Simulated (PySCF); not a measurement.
## Telling isomers of C7H4FOP apart by NMR

PySCF 2.14.0 with density-fitted response routines calculation with structure optimised with GFN2-xTB and shieldings: GIAO PBE0/pcSseg-1; averaged over atoms made equivalent by symmetry, fast rotation or ring inversion, no solvent model, non-relativistic Hamiltonian, single conformer.

Scale: TMS for 1H (σref 31.72) and 13C (σref 186.93) (reference shieldings calculated alike). Splittings of carbon signals by F and P are missing where no couplings were computed. Where no couplings were computed, multiplicities follow the n + 1 count of equivalent neighbours, and m marks all less simple cases (inequivalent or close neighbours, rings, F or P nearby). Shifts are as computed. Against solution values, carbons near 30 ppm lie about +3 ppm off and those near 130 ppm about +5 ppm. Of 1211 compounds with measured shifts, 218 miss one by over three times the rms of a fit or turn the order of signals round; such compounds aren't used in these exercises.

(1) Tabulate the signals of `Fc1oc2ccccc2p1`, `O=C=Pc1cccc(F)c1` and their relative energies.

(2) What is the quickest way to tell Fc1oc2ccccc2p1 from O=C=Pc1cccc(F)c1?

Results:

(1) 
| SMILES | carbon types | δC | δH | E rel. (kcal/mol) |
| --- | --- | --- | --- | --- |
| Fc1oc2ccccc2p1 | 3×C 4×CH | 213.3, 156.1, 144.1, 135.2, 131.4, 128.9, 118.5 | 8.31 (m, 1H), 7.82 (m, 1H), 7.76 (m, 1H), 7.65 (m, 1H) | 0.0 |
| O=C=Pc1cccc(F)c1 | 3×C 4×CH | 229.6, 173.4, 136.4, 133.3, 133.0, 125.9, 120.0 | 7.49 (m, 1H), 7.36 (m, 1H), 7.26 (m, 1H), 7.13 (m, 1H) | 10.5 |

Energies are electronic energies at PBE0/pcSseg-1 on these geometries, without zero-point or thermal terms, each for the one conformer computed, which needn't be the lowest.

(2) Both give the same number of carbon signals, with the same numbers of each carbon type, so the positions decide. The first has a ring-fusion aromatic carbon (C) at 156.1 ppm, the second an aromatic carbon bearing fluorine (C) at 173.4 ppm. Their most deshielded carbons lie at 213.3 and 229.6 ppm. In the proton spectra the most deshielded non-exchanging signals are 8.31 (m, 1H) and 7.49 (m, 1H).

Cost: of two timed runs behind this (PBE0/pcSseg-1 NMR shielding; inputs of 14 atoms), the shorter took 25 s of wall time and the longer 62 s, on one thread of Arm Neoverse N1 (where recorded). Some hosts were shared, so the times are rough.
